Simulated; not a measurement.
Values are calculated unless marked as measured or tabulated.
All-electron atom: Ts I in [Rn] 5f14 6d10 7s2 7p5 (a chosen configuration; the ground configuration is not known).

Level of theory: scalar-relativistic Kohn-Sham, r2SCAN, spin-polarised, spherical densities, finite nucleus; open shells are filled with parallel spins first (spin-orbit coupling, left out, can overturn this in heavy ions); meta-GGA in the generalised Kohn-Sham scheme; Fermi nuclear charge, rms radius 6.13 fm (estimated from 0.836 A^(1/3) + 0.57 fm) (a radial shooting solver on a logarithmic mesh with Libxc functionals).

Energy parts (eV):
total: -1439365.85
kinetic: 1989575.85
electron-nucleus: -3911227.66
Hartree: 502481.53
exchange-correlation: -20195.58

Orbitals (lengths in bohr, moments of r in powers of bohr; r(max) is where P^2 peaks):
orbital  occ.  eigenvalue (eV)      <r^4>    r(max)   <1/r>
1s up       1        -217488.6  4.633e-08  0.004615   211.8
1s down     1        -217488.6  4.633e-08  0.004615   211.8
2s up       1        -45368.69  5.444e-06   0.03126   49.94
2s down     1        -45368.69  5.444e-06   0.03126   49.94
2p up       3        -32884.56  7.371e-06   0.02995   33.38
2p down     3        -32884.56  7.371e-06   0.02995   33.38
3s up       1        -12326.14  0.0001964   0.09146   17.52
3s down     1        -12326.14  0.0001964   0.09146   17.52
3p up       3        -9011.519  0.0003176    0.1017   13.10
3p down     3        -9011.513  0.0003176    0.1017   13.10
3d up       5        -7184.339  0.0002618   0.08485   11.66
3d down     5        -7184.333  0.0002618   0.08485   11.66
4s up       1        -3623.416   0.003641    0.2033   7.605
4s down     1        -3623.405   0.003641    0.2033   7.605
4p up       3        -2552.006   0.006311    0.2316   5.996
4p down     3        -2551.996   0.006311    0.2316   5.996
4d up       5        -1855.738   0.007739    0.2349   5.328
4d down     5        -1855.727   0.007739    0.2349   5.328
4f up       7        -1235.103   0.006850    0.1975   4.944
4f down     7        -1235.091   0.006850    0.1975   4.944
5s up       1        -993.4931    0.05142    0.4040   3.601
5s down     1        -993.4618    0.05142    0.4040   3.601
5p up       3        -635.3189    0.09778    0.4686   2.884
5p down     3        -635.2956    0.09777    0.4686   2.884
5d up       5        -376.4745     0.1622    0.5134   2.476
5d down     5        -376.4484     0.1621    0.5134   2.476
5f up       7        -142.2105     0.3255    0.5549   2.067
5f down     7        -142.1745     0.3255    0.5548   2.067
6s up       1        -208.6749     0.7929    0.7852   1.692
6s down     1        -208.6055     0.7936    0.7851   1.691
6p up       3        -105.2713      1.970    0.9548   1.293
6p down     3        -105.2447      1.967    0.9550   1.293
6d up       5         -32.0878      6.784     1.179  0.9606
6d down     5         -31.9913      6.623     1.178  0.9634
7s up       1         -25.5586      23.67     1.683  0.6905
7s down     1         -25.0495      22.92     1.674  0.6972
7p up       3          -6.7375      132.1     2.371  0.4465
7p down     2          -5.9612      143.3     2.371  0.4430

The highest occupied level is 7p down at -5.961 eV. The spin density at the nucleus is -120.6 e/bohr^3 (1s -3.8, 2s 2.5, 3s 2.1, 4s 1.1, 5s 1.6, 6s 3.1, 7s -127.2). Summed over all electrons, <r^2> = 97.13 bohr^2, which gives a Langevin (diamagnetic) susceptibility term of -76.9 x 10^-6 cm^3/mol. Spin moment in Bohr magnetons: 1. The electron density at the nucleus is 6.515e+07 e/bohr^3 (large components only). The density falls to 0.001 e/bohr^3 at r = 4.84 bohr.

Timing: the calculation behind this needed 0.29 s of wall time on one thread (processor not recorded).
